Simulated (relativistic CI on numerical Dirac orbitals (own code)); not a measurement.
Cm⁵⁶⁺: computed level list

Method of calculation: Dirac-Coulomb-Breit CI, orbitals from a KLI potential per configuration, a model potential for QED, unscaled Slater integrals (own radial code, finite nucleus).

CI space (outside the closed core [Ar] 3d10): 4s2.4p6.4d4, 4s2.4p6.4d3.4f, 4s2.4p5.4d5, 4s.4p6.4d5, 4s.4p6.4d4.4f, 4s2.4p6.4d3.5s, 4s2.4p6.4d3.5d, 4s2.4p6.4d3.5g, 4p6.4d6, 4p5.4d7, 4s2.4p6.4d2.5s2, 4s2.4p6.4d.4f.5s2, 4s.4p6.4d2.4f.5s2, 4s2.4p6.4d.5s2.5d. Double excitations out of closed p, d and f shells are left out; levels of such configurations are missing from the list, as are those of other unlisted configurations, and high levels can miss mixing partners.

The lowest level is 4s2.4p6.4d4 3P_0, with 61 % of that term; Hund's rules for 4s2.4p6.4d4 give 5D with J = 0, of which the calculation keeps J, while another term leads.

```tsv
No.	Configuration	Term	J	E (cm⁻¹)	%	Landé g	Lifetime (s)
1	4s2.4p6.4d4	3P	0	0	61		
2	4s2.4p6.4d4	5D	1	539062	54	1.493	2.76e-07
3	4s2.4p6.4d4	3F	4	600052	27	1.052	
4	4s2.4p6.4d4	5D	2	616755	25	1.173	9.35e-05
5	4s2.4p6.4d4	3F	3	630668	32	1.093	4.54e-03
6	4s2.4p6.4d4	5D	2	1118428	60	1.336	1.67e-07
7	4s2.4p6.4d4	5D	0	1119939	68		1.27e-07
8	4s2.4p6.4d4	3H	4	1137857	41	1.133	2.74e-07
9	4s2.4p6.4d4	5D	3	1144730	48	1.192	2.77e-07
10	4s2.4p6.4d4	3H	5	1164893	66	1.082	5.73e-07
11	4s2.4p6.4d4	1I	6	1182008	56	1.064	7.74e-04
12	4s2.4p6.4d4	3D	1	1188321	46	1.030	3.09e-07
13	4s2.4p6.4d4	3F	3	1200038	45	1.044	4.47e-07
14	4s2.4p6.4d4	3G	4	1208029	51	1.032	1.45e-06
15	4s2.4p6.4d4	3F	2	1214893	34	1.065	9.30e-07
16	4s2.4p6.4d4	3F	2	1275210	54	0.961	2.72e-07
17	4s2.4p6.4d4	3F	4	1299580	64	1.170	9.94e-07
18	4s2.4p6.4d4	1D	2	1362513	52	1.083	5.24e-06
19	4s2.4p6.4d4	1S	0	1446695	57		1.19e-06
20	4s2.4p6.4d4	5D	4	1719036	43	1.180	1.41e-07
21	4s2.4p6.4d4	3F	3	1723459	39	1.230	1.27e-07
22	4s2.4p6.4d4	3D	1	1747316	43	1.064	1.06e-07
23	4s2.4p6.4d4	3G	5	1758430	66	1.134	2.52e-07
24	4s2.4p6.4d4	3H	6	1762857	56	1.085	3.07e-07
25	4s2.4p6.4d4	3F	2	1794588	45	1.053	1.67e-07
26	4s2.4p6.4d4	3D	3	1804217	37	1.084	2.20e-07
27	4s2.4p6.4d4	1S	0	1835978	65		2.83e-07
28	4s2.4p6.4d4	3P	1	1873310	86	1.381	1.86e-07
29	4s2.4p6.4d4	3F	3	1875462	62	1.055	2.54e-07
30	4s2.4p6.4d4	1G	4	1879085	61	1.051	2.51e-07
```

Energies count from the lowest computed level; lifetimes are radiative, by E1, M1, E2, M2, E3 decay to levels of this space only; some are left blank where a channel outside the calculation adds to the decay or the decay crosses a small, uncertain gap.

The mean weight of the leading LS term, summed over parents, in these 30 levels is 51 %, and that of the leading jj configuration (from the same eigenvectors) 99 %, so jj coupling describes them better and the LS labels are nominal.

At this charge energies of transitions that change n are usually good to better than 1 %, and those within a shell (Δn = 0) to a few per cent.

LS names give the leading component of a level, which can be under half, so a name can repeat, a term be missing and a line seem to break the LS rules.

Cost: the run behind this took 1.1 s of wall time on one thread of Intel Xeon 6975P-C (Granite Rapids). The host was shared, so the time is rough.
